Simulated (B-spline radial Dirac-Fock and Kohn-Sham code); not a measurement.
**L2 emission of Bh⁷⁺**

System: Bh⁷⁺, configuration 1s2 2s2 2p6 3s2 3p6 3d10 4s2 4p6 4d10 4f14 5s2 5p6 5d10 5f14 6s2 6p6 (predicted ground configuration).

Method: one-electron (LDA, Dirac) transition rates at Dirac-Fock energies. Computed with a radial B-spline solver.

```
       line  multipole  energy (eV)  width (meV)  share (%)
      L2-L3         M1       8282.6         3.05     0.0339
 Lη (L2-M1)         E1      23725.4          198       2.20
      L2-M3         E2      26204.9         13.2      0.146
Lβ1 (L2-M4)         E1      26939.9         6580       73.2
Lγ5 (L2-N1)         E1      30196.2         57.1      0.636
      L2-N3         E2      30988.2         4.44     0.0494
Lγ1 (L2-N4)         E1      31344.0         1680       18.7
      L2-N6         E2      31908.2         14.8      0.165
      L2-O1         E1      32102.6         16.8      0.187
Lγ6 (L2-O4)         E1      32502.6          405       4.50
      L2-P1         E1      32634.9         3.88     0.0432
      L2-O6         E2      32697.5         2.96     0.0329
```

The listed lines hold 100.0 % of the radiative rate. The radiative width is 8.99 eV in the length form and 9.25 eV in the velocity form; the two differ because the transition energies are not eigenvalue differences of the potential that gave the orbitals.
